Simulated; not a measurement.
Si II, configuration [Ne] 3s2 3p1.

Method: Dirac Kohn-Sham, BLYP, spin-unpolarised, spherical densities, point nucleus; open shells are shared between the two j in proportion to 2j + 1; speed of light set to 274.072 atomic units (2 times the physical value, a model run); computed with a radial shooting solver on a logarithmic mesh with Libxc functionals.

Energy parts (hartree):
part                      energy
total                 -289.24364
kinetic                289.16180
electron-nucleus      -685.28826
Hartree                127.43121
exchange-correlation   -20.54839

Orbitals (lengths in bohr, moments of r in powers of bohr; r(max) is where P^2 peaks):
| orbital | occ. | eigenvalue (hartree) | <1/r> | r(max) | <r> |
|---|---|---|---|---|---|
| 1s1/2 | 2 | -65.90214 | 13.59 | 0.07288 | 0.1116 |
| 2s1/2 | 2 | -5.44989 | 2.570 | 0.4555 | 0.5698 |
| 2p1/2 | 2 | -3.86616 | 2.462 | 0.3870 | 0.5374 |
| 2p3/2 | 4 | -3.86021 | 2.459 | 0.3874 | 0.5380 |
| 3s1/2 | 2 | -0.69341 | 0.6632 | 1.736 | 2.055 |
| 3p1/2 | 0.333333 | -0.42381 | 0.5449 | 2.013 | 2.466 |
| 3p3/2 | 0.666667 | -0.42342 | 0.5445 | 2.015 | 2.468 |

The highest occupied level is 3p3/2 at -11.522 eV. The density falls to 0.001 e/bohr^3 at r = 3.94 bohr.

The calculation behind this took 0.07 s on one thread (processor not recorded).
